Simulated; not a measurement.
Problem. Neutral radium, [Rn] 7s2. All-electron calculation, non-relativistic Kohn-Sham, r2SCAN, spin-polarised, spherical densities, point nucleus; meta-GGA in the generalised Kohn-Sham scheme. Program: a radial shooting solver on a logarithmic mesh with Libxc functionals. Every spin shell is full or empty, so the densities are truly spherical. Functionals are evaluated on that one density, not self-consistently. Rank these exchange functionals by their error against the exact value of the orbitals, and give that value: LDA, B88, PBE, PW86, AM05, SOGGA, G96, EV93, revTPSS, r2SCAN, Tao-Mo.

Solution. Exact: -401.334 hartree. From best to worst, with 100 (|E| - |E exact|)/|E exact| (equal figures are ties): B88 +0.01, r2SCAN -0.24, PBE -0.38, G96 +0.42, PW86 -0.46, EV93 -0.59, Tao-Mo -0.88, revTPSS -0.94, SOGGA -1.79, AM05 -3.52, LDA -3.70.

Cost: the run behind this took 0.56 s (wall time) on one thread (processor not recorded).
